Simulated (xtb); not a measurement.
xtb input (GFN2-xTB):

```bash
xtb mol.xyz --gfn 2 --ohess tight --chrg -1 --uhf 1
```
mol.xyz:
```
3

Ce     0.03133392    -0.00536595     0.03048174
O      1.54320126     0.30948430    -1.31211691
O     -1.58052242    -0.30355092     1.30965322
```

End of the output:

```
   ------------------------------------------------------------------------
       1    131.90    -0.87003 ( 97.98%)    -0.76873 (  2.02%)    -0.86798
   ------------------------------------------------------------------------

   temp. (K)  partition function   enthalpy   heat capacity  entropy
                                   cal/mol     cal/K/mol   cal/K/mol   J/K/mol
 298.15  VIB   3.15                  867.413      5.021      5.183
         ROT  0.220E+05              888.752      2.981     22.848
         INT  0.692E+05             1756.165      8.002     28.031
         TR   0.218E+28             1481.254      4.968     41.318
         TOT                        3237.4188    12.9698    69.3489   290.1559
Note: The following floating-point exceptions are signalling: IEEE_DENORMAL
normal termination of xtb

       T/K    H(0)-H(T)+PV         H(T)/Eh          T*S/Eh         G(T)/Eh
   ------------------------------------------------------------------------
    298.15    0.515916E-02    0.708898E-02    0.329499E-01   -0.258609E-01
   ------------------------------------------------------------------------

         :::::::::::::::::::::::::::::::::::::::::::::::::::::
         ::                  THERMODYNAMIC                  ::
         :::::::::::::::::::::::::::::::::::::::::::::::::::::
         :: total free energy          -9.321840612448 Eh   ::
         ::.................................................::
         :: total energy               -9.295979682324 Eh   ::
         :: zero point energy           0.001929829451 Eh   ::
         :: G(RRHO) w/o ZPVE           -0.027790759575 Eh   ::
         :: G(RRHO) contrib.           -0.025860930124 Eh   ::
         :::::::::::::::::::::::::::::::::::::::::::::::::::::

optimized geometry written to: xtbopt.xyz

           -------------------------------------------------
          | TOTAL ENERGY               -9.295979682324 Eh   |
          | TOTAL ENTHALPY             -9.288890697568 Eh   |
          | TOTAL FREE ENERGY          -9.321840612448 Eh   |
          | GRADIENT NORM               0.000011497996 Eh/α |
          | HOMO-LUMO GAP               1.301383922029 eV   |
           -------------------------------------------------

------------------------------------------------------------------------
------------------------------------------------------------------------
 total:
 SCF:
 ANC optimizer:
 analytical hessian:
```
